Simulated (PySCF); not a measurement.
Vertical excitation energies

Species: (Me2Al-mu-SMe)2, C₆H₁₈Al₂S₂.
Bonds: Al1–C2, Al1–C3, Al1–S4, Al1–S9, S4–C5, S4–Al6, Al6–C7, Al6–C8, Al6–S9, S9–C10. Hydrogens: H11, H12, H13 on C2; H14, H15, H16 on C3; H17, H18, H19 on C5; H20, H21, H22 on C7; H23, H24, H25 on C8; H26, H27, H28 on C10.

Computed with TDDFT B3LYP/def2-SVPD, vertical, gas phase, core orbitals frozen in the response (PySCF 2.14.0, density-fitted response routines). Geometry: PBE0-D3(BJ)/def2-SVP, one conformer, isolated molecule.

**Question.** Predict the UV-vis stick spectrum at this level.

**Answer.** 

```json
{"state": "S1", "λ (nm)": "216.8", "E (eV)": "5.72", "f": "0.0073", "main configurations (H = HOMO, L = LUMO)": "H-1→L (95%)"}
{"state": "S2", "λ (nm)": "215.3", "E (eV)": "5.76", "f": "0.011", "main configurations (H = HOMO, L = LUMO)": "H→L (96%)"}
{"state": "S3", "λ (nm)": "204.0", "E (eV)": "6.08", "f": "0.0029", "main configurations (H = HOMO, L = LUMO)": "H-2→L (97%)"}
{"state": "S4", "λ (nm)": "202.9", "E (eV)": "6.11", "f": "0.070", "main configurations (H = HOMO, L = LUMO)": "H-3→L (97%)"}
{"state": "S5", "λ (nm)": "194.0", "E (eV)": "6.39", "f": "0.049", "main configurations (H = HOMO, L = LUMO)": "H→L+1 (66%), H-1→L+2 (26%)"}
{"state": "S6", "λ (nm)": "194.0", "E (eV)": "6.39", "f": "0.023", "main configurations (H = HOMO, L = LUMO)": "H-1→L+2 (57%), H→L+1 (30%)"}
{"state": "S7", "λ (nm)": "193.8", "E (eV)": "6.40", "f": "0.0001", "main configurations (H = HOMO, L = LUMO)": "H→L+2 (72%), H-4→L (21%)"}
{"state": "S8", "λ (nm)": "193.4", "E (eV)": "6.41", "f": "0.043", "main configurations (H = HOMO, L = LUMO)": "H-1→L+1 (93%)"}
{"state": "S9", "λ (nm)": "187.0", "E (eV)": "6.63", "f": "0.109", "main configurations (H = HOMO, L = LUMO)": "H-2→L+1 (73%), H-3→L+1 (14%), H-3→L+3 (8%)"}
{"state": "S10", "λ (nm)": "186.8", "E (eV)": "6.64", "f": "0.027", "main configurations (H = HOMO, L = LUMO)": "H-3→L+1 (69%), H-2→L+1 (15%), H-2→L+3 (12%)"}
{"state": "S11", "λ (nm)": "185.3", "E (eV)": "6.69", "f": "0.0004", "main configurations (H = HOMO, L = LUMO)": "H→L+3 (81%), H-5→L (12%)"}
{"state": "S12", "λ (nm)": "184.6", "E (eV)": "6.72", "f": "0.0000", "main configurations (H = HOMO, L = LUMO)": "H-4→L (59%), H→L+2 (21%), H→L+4 (9%)"}
{"state": "S13", "λ (nm)": "182.8", "E (eV)": "6.78", "f": "0.0090", "main configurations (H = HOMO, L = LUMO)": "H-2→L+2 (83%), H-1→L+3 (9%)"}
{"state": "S14", "λ (nm)": "182.8", "E (eV)": "6.78", "f": "0.0014", "main configurations (H = HOMO, L = LUMO)": "H-1→L+3 (73%), H-2→L+2 (12%), H-3→L+2 (8%)"}
{"state": "S15", "λ (nm)": "182.2", "E (eV)": "6.81", "f": "0.0001", "main configurations (H = HOMO, L = LUMO)": "H-3→L+2 (82%), H-1→L+3 (10%)"}
```

Triplets, Tamm–Dancoff:

```tsv
state	E (eV)	λ (nm)	main configurations (H = HOMO, L = LUMO)
T1	5.44	227.7	H-1→L (84%), H-1→L+1 (8%)
T2	5.53	224.1	H→L (85%)
T3	5.88	210.9	H-2→L (72%), H-1→L+2 (13%)
T4	5.96	207.9	H-3→L (90%)
```

The lowest singlet comes at 217 nm (552 kJ/mol) in the ultraviolet; it is weak; its leading configuration is HOMO-1→LUMO (95%). The most intense listed level is S9 at 6.63 eV (187 nm, f = 0.109), 0.91 eV above S1. S5/S6/S7, S9/S10 and S13/S14 lie within about 0.01 eV of each other in each set. Löwdin shares by element: HOMO sulfur 40%, carbon 18% or more (atoms not listed hold the other 43%); LUMO sulfur 29%, aluminium 19% (atoms not listed hold the other 52%). The listed states span 1.09 eV, and the widest gap between neighbours is 0.32 eV (S2 to S3). Of the 15 states listed, 7 reach f = 0.01 and 4 stay under 0.0005. Weighted by f, the mean energy of these states is 6.41 eV. Singlets were solved by full linear response, triplets in the Tamm–Dancoff approximation.

The run took 97 s wall, 3.5 min CPU (with the writing of density and orbital grids) on 2 threads, Intel Xeon 6975P-C (x86_64), shared host, and the process peaked at 2.2 GiB of memory.
